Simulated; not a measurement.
Species: the cobalt ion Co14+. Configuration: [Ne] 3s2 3p1. All-electron calculation, scalar-relativistic Kohn-Sham, LDA (Slater exchange, Perdew-Wang correlation), spin-polarised, spherical densities, finite nucleus; open shells are filled with parallel spins first; Fermi nuclear charge, rms radius 3.7875 fm. Program: a radial shooting solver on a logarithmic mesh with Libxc functionals.

Normalised radial functions P(r) = r R(r), r in bohr:

```
   r/bohr * 2s down, o 3p down (the largest magnitude, 2.09, reaches the edge; | marks zero, & curves that meet)
 0.005701                             o     *
 0.007132                             o      *
 0.008923                             o       *
  0.01107                             o        *
  0.01385                             |o         *
  0.01733                             |o          *
  0.02169                             |o           *
  0.02713                             | o          *
  0.03394                             |  o         *
  0.04246                             |   o      *
  0.05312                             |    o  *
  0.06646                             |   *  o
  0.08315                          *  |       o
    0.104                  *          |         o
   0.1301           *                 |         o
   0.1628     *                       |         o
   0.2037  *                          |      o
   0.2548   *                         | o
   0.3188        *                o   |
   0.3957               *  o          |
    0.495             o       *       |
   0.6193           o              *  |
   0.7748              o             *|
   0.9694                   o         *
    1.213                        o    *
    1.517                           o *
    1.898                             &
```

2s down: eigenvalue -1334.2 eV, 1 radial node at r = 0.0757 bohr, <r> = 0.253 bohr, 90 % of the charge inside 0.391 bohr. 3p down (empty): eigenvalue -422.03 eV, 1 radial node at r = 0.275 bohr, <r> = 0.650 bohr, 90 % of the charge inside 0.964 bohr.

Run time: the run behind this took 0.13 s (wall time) on one thread (processor not recorded).
